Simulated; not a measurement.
Sb26+, configuration [Ar] 3d7. Method: Dirac Kohn-Sham, revPBE, spin-unpolarised, spherical densities, point nucleus; open shells fill j = l - 1/2 first; computed with a radial shooting solver on a logarithmic mesh with Libxc functionals.

Normalised radial functions P(r) = r R(r) (large component), r in bohr:

r	3s1/2	4p1/2
0.002582	0.2966	0.0131
0.003283	0.3563	0.0185
0.004207	0.4255	0.0266
0.005348	0.4976	0.0381
0.006798	0.5705	0.0549
0.008711	0.6385	0.0798
0.01107	0.6851	0.1142
0.01408	0.6959	0.1618
0.0179	0.6490	0.2256
0.02293	0.5146	0.3102
0.02916	0.2810	0.4077
0.03706	-0.0575	0.5104
0.0475	-0.4847	0.5984
0.06038	-0.8878	0.6272
0.07676	-1.1405	0.5504
0.09758	-1.0782	0.3229
0.125	-0.5658	-0.0748
0.159	0.3090	-0.5326
0.2021	1.2761	-0.8709
0.259	1.9364	-0.8391
0.3292	1.9533	-0.3043
0.4185	1.4321	0.5625
0.532	0.7525	1.3000
0.6817	0.2586	1.4571
0.8667	0.0570	1.0154
1.102	0.0070	0.4423
1.412	0.0004	0.1065
1.795	0.0000	0.0138

3s1/2: eigenvalue -1780.0 eV, 2 radial nodes at r = 0.0357, 0.147 bohr, <r> = 0.318 bohr, 90 % of the charge inside 0.464 bohr. 4p1/2 (empty): eigenvalue -798.21 eV, 2 radial nodes at r = 0.120, 0.360 bohr, <r> = 0.645 bohr, 90 % of the charge inside 0.919 bohr.

Cost: the run behind this needed 0.09 s on one thread (processor not recorded).
